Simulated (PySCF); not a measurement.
C₂H₇ClOSi₂, SMILES C=C([SiH3])O[SiH2]Cl. Heavy atoms are numbered as in [CH2:1]=[C:2]([SiH3:3])[O:4][SiH2:5][Cl:6]. Hydrogens are named by the atom that carries them.

Geometry optimised at B3LYP-D3(BJ)/def2-SVP. This is a generated structure with no PubChem entry under its InChIKey; it may be hypothetical. The values are those of a single conformer.

Method: PySCF with ωB97X/def2-TZVP.

ESP charges are fitted to the potential on shells at 1.4 to 2.0 van der Waals radii. Atomic charges (e), one atom of each kind:

| atom | meta-Löwdin | IAO | Mulliken | ESP fit | Löwdin |
|---|---|---|---|---|---|
| C1 (CH2) | -0.31 | -0.37 | -0.34 | -0.56 | -0.23 |
| C2 | (withheld) | -0.05 | 0.06 | 0.23 | -0.42 |
| Si3 (SiH3) | 0.52 | 0.67 | 0.26 | 0.11 | 0.32 |
| O4 | -0.58 | -0.61 | -0.35 | -0.22 | 0.12 |
| Si5 (SiH2) | (withheld) | 1.06 | 0.47 | 0.22 | -0.08 |
| Cl6 | -0.31 | -0.34 | -0.23 | -0.13 | 0.20 |
| H on C1 | (withheld) | 0.15 | 0.14 | 0.21 | 0.12 |
| H on Si3 | -0.10 | -0.13 | -0.04 | -0.03 | -0.04 |
| H on Si5 | (withheld) | -0.15 | -0.02 | 0.00 | -0.04 |

### Question
Fill in the missing entries. (The exact figures need the calculation; the answer reports its results.)

### Answer

- C2, meta-Löwdin: 0.00
- Si5 (SiH2), meta-Löwdin: 0.93
- H on C1, meta-Löwdin: 0.12
- H on Si5, meta-Löwdin: -0.11

### Question
Give the Mayer and Wiberg (Löwdin basis) orders of the bonds. (Estimate from the structure and the level; the computed values follow.)

### Answer

| bond | Mayer | Wiberg |
|---|---|---|
| C1–C2 | 1.79 | 2.11 |
| C2–Si3 | 0.94 | 1.06 |
| C2–O4 | 0.98 | 1.53 |
| O4–Si5 | 1.12 | 1.50 |
| Si5–Cl6 | 1.15 | 1.80 |
